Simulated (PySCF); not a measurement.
# `C[C@H](Cl)/C(=C/O[SiH3])C[SiH3]`: 4 charge schemes on one density

Species: C5H13ClOSi2.
Cartesian coordinates in Å at the GFN2-xTB level; atoms count from 1:
```xyz
22
C5H13ClOSi2 angstrom
C     -3.0212   -0.1402   -0.5527
C     -2.0255   -0.0933    0.5932
Cl    -2.4118    1.3330    1.6367
C     -0.5994    0.0203    0.1506
C      0.3012   -0.8309    0.6348
O      1.6030   -0.7750    0.2790
Si     2.8163   -1.8055    0.6459
C     -0.2453    1.1042   -0.8152
Si     1.5407    1.7640   -0.6804
H     -2.9739    0.7699   -1.1441
H     -4.0326   -0.2529   -0.1707
H     -2.7882   -0.9897   -1.1920
H     -2.1535   -0.9611    1.2455
H      0.0277   -1.6164    1.3295
H      2.9782   -1.8991    2.0991
H      3.9116   -1.1423   -0.0371
H      2.4962   -3.1371    0.1218
H     -0.4078    0.7366   -1.8321
H     -0.9402    1.9327   -0.6708
H      1.4819    3.1208   -1.2498
H      1.9628    1.8864    0.7122
H      2.4696    0.9948   -1.5051
```

Density: PBE0/pcSseg-1 (PySCF); schemes: Mulliken, IAO, Hirshfeld and ESP-fitted. Geometry: GFN2-xTB, one conformer, isolated molecule.

Give the atomic charges in each scheme.

In e:

| atom | environment | Mulliken | IAO | Hirshfeld | ESP-fitted |
| --- | --- | --- | --- | --- | --- |
| C1 | methyl carbon | -0.173 | -0.420 | -0.124 | -0.348 |
| C2 | sp3 C–Cl carbon | -0.273 | -0.071 | +0.016 | -0.160 |
| Cl3 | alkyl chlorine | -0.126 | -0.144 | -0.080 | -0.164 |
| C4 | fully substituted alkene carbon | -0.304 | -0.035 | -0.028 | +0.201 |
| C5 | vinylic carbon bearing oxygen | +0.310 | +0.030 | +0.021 | -0.315 |
| O6 | silyl ether oxygen | -0.635 | -0.578 | -0.161 | -0.113 |
| Si7 | oxygen-bound silicon | +0.694 | +0.873 | +0.404 | +0.536 |
| C8 | sp3 carbon bound to silicon | -0.415 | -0.545 | -0.162 | -0.407 |
| Si9 | SiH3 silicon | +0.558 | +0.619 | +0.291 | +0.373 |
| H10 | methyl hydrogen | +0.126 | +0.151 | +0.043 | +0.115 |
| H11 | methyl hydrogen | +0.130 | +0.155 | +0.044 | +0.139 |
| H12 | methyl hydrogen | +0.122 | +0.150 | +0.046 | +0.124 |
| H13 | methine hydrogen | +0.146 | +0.154 | +0.044 | +0.170 |
| H14 | vinylic hydrogen | +0.097 | +0.131 | +0.047 | +0.181 |
| H15 | Si–H hydrogen | -0.099 | -0.142 | -0.075 | -0.106 |
| H16 | Si–H hydrogen | -0.093 | -0.115 | -0.065 | -0.100 |
| H17 | Si–H hydrogen | -0.102 | -0.142 | -0.077 | -0.110 |
| H18 | methylene hydrogen | +0.162 | +0.156 | +0.043 | +0.145 |
| H19 | methylene hydrogen | +0.158 | +0.157 | +0.034 | +0.168 |
| H20 | Si–H hydrogen | -0.106 | -0.140 | -0.095 | -0.130 |
| H21 | Si–H hydrogen | -0.083 | -0.118 | -0.081 | -0.088 |
| H22 | Si–H hydrogen | -0.096 | -0.125 | -0.085 | -0.112 |

Mean size of the charges over all atoms: IAO 0.234 e, Mulliken 0.228 e, ESP-fitted 0.196 e, Hirshfeld 0.094 e. Each set sums to the total charge, 0, to within 0.001 e. The Mulliken scheme gives each basis function's population to the atom it is centred on and halves the overlap population of two atoms between them. The Hirshfeld scheme weights the molecular density at each point by an atom's share of the summed free-atom densities.

Lowest charge. The schemes don't all agree: Mulliken O6 (-0.635); IAO O6 (-0.578); Hirshfeld C8 (-0.162); ESP-fitted C8 (-0.407).

Highest charge. All schemes agree: Mulliken Si7 (+0.694); IAO Si7 (+0.873); Hirshfeld Si7 (+0.404); ESP-fitted Si7 (+0.536).

Sum the charges by element, for elements with more than one atom.

```tsv
element	atoms	Mulliken	IAO	Hirshfeld	ESP-fitted
C	5	-0.854	-1.040	-0.277	-1.029
Si	2	+1.252	+1.492	+0.695	+0.909
H	13	+0.362	+0.270	-0.177	+0.398
```

How closely do the schemes follow one another over all atoms?

Correlation coefficient and root-mean-square difference: IAO with Hirshfeld 0.97, 0.196 e; Mulliken with IAO 0.93, 0.120 e; Mulliken with Hirshfeld 0.89, 0.186 e; IAO with ESP-fitted 0.87, 0.166 e; Hirshfeld with ESP-fitted 0.83, 0.139 e; Mulliken with ESP-fitted 0.68, 0.216 e.

How many electrons does the IAO scheme count on O6?

Z − q = 8 − (-0.578) = 8.578.

These values come from a run that also computed NMR shieldings. The run took 64 s on an Arm Neoverse V1 with one thread, no GPU (shared host), and the process peaked at 1.2 GiB of memory.
